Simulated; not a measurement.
The same ligand exchange along the group O, S, Se, Te.

Gas-phase electronic energies from the program, PBE0-D4/def2-TZVP geometries. CBS: MP2 limit from def2 TZ/QZ plus the TZ coupled-cluster correction, frozen cores. This one scheme is used for every species. Functionals use def2-TZVPP. Elements past krypton have def2 core potentials. For Se, Te outer-core shells are correlated without core-valence functions, which leaves a few kJ/mol of doubt a bond. Scalar relativity is left out up to krypton. One conformer a species, not always the lowest.

```csv
reaction,PBE-D4 (kcal/mol),HF/CBS(def2) (kcal/mol),ωB97X-V (kcal/mol),CCSD(T)/CBS(def2) (kcal/mol)
`O[SiH2]CCl` + PH₃ → `P[SiH2]CCl` + H₂O,13.5,24.1,18.0,16.8
`S[SiH2]CCl` + PH₃ → `P[SiH2]CCl` + H₂S,8.0,11.7,9.2,9.1
`ClC[SiH2][SeH]` + PH₃ → `P[SiH2]CCl` + H₂Se,9.0,12.6,10.0,10.7
`ClC[SiH2][TeH]` + PH₃ → `P[SiH2]CCl` + H₂Te,9.2,11.4,9.4,10.7
```

Largest T1 diagnostic: 0.013, for PH₃.

Wall times of runs on species here: CCSD(T)/def2-TZVPP single point (10 runs), 0.3 s to 7 min each. They ran on 2 to 4 threads of various AMD EPYC, Arm Neoverse and Intel Xeon processors (where recorded). Some shared hosts; development build.
